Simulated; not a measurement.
The numbers below are computed, except where a source is named.
Species: Eu I. Configuration: [Xe] 4f7 6s2. Code: a radial shooting solver on a logarithmic mesh with Libxc functionals. Model: scalar-relativistic Kohn-Sham, PW91, spin-unpolarised, spherical densities, finite nucleus; Fermi nuclear charge, rms radius 5.1115 fm.

Normalised radial functions P(r) = r R(r), r in bohr:

```
   r/bohr * 5p, o 5d, + 6p (the largest magnitude, 0.882, reaches the edge; | marks zero, & curves that meet)
 0.001286                             &
 0.001785                             &
 0.002458                             &
 0.003386                             &
   0.0047                             &
 0.006472                             &*
 0.008913                             &*
  0.01227                             & *
  0.01704                             o+ *
  0.02347                             o+  *
  0.03232                             o+    *
  0.04486                             |&    *
  0.06178                             |+o   *
  0.08508                             + *o
   0.1172                         *  +|   o
   0.1626                    *      + |   o
    0.224                      *    + | o
   0.3084                           o |+ *
   0.4282                       o     |  +         *
   0.5897                       o     | +       *
    0.812                      *    + o
    1.118     *                  +    |       o
    1.552  *                      +   |              o
    2.138           *                 |+               o
    2.944                     *       |       +       o
    4.087                           * |           o+
    5.628                             *       o    +
    7.751                             *   o     +
    10.67                             * o  +
    14.82                             &+
    20.41                             &
```

5p: eigenvalue -23.818 eV, 3 radial nodes at r = 0.0965, 0.284, 0.719 bohr, <r> = 1.63 bohr, 90 % of the charge inside 2.40 bohr. 5d (empty): eigenvalue -1.600 eV, 2 radial nodes at r = 0.264, 0.817 bohr, <r> = 3.37 bohr, 90 % of the charge inside 5.70 bohr. 6p (empty): eigenvalue -1.228 eV, 4 radial nodes at r = 0.0964, 0.283, 0.706, 2.02 bohr, <r> = 6.08 bohr, 90 % of the charge inside 9.23 bohr.

Cost: the run behind this needed 0.18 s of wall time on one thread (processor not recorded).
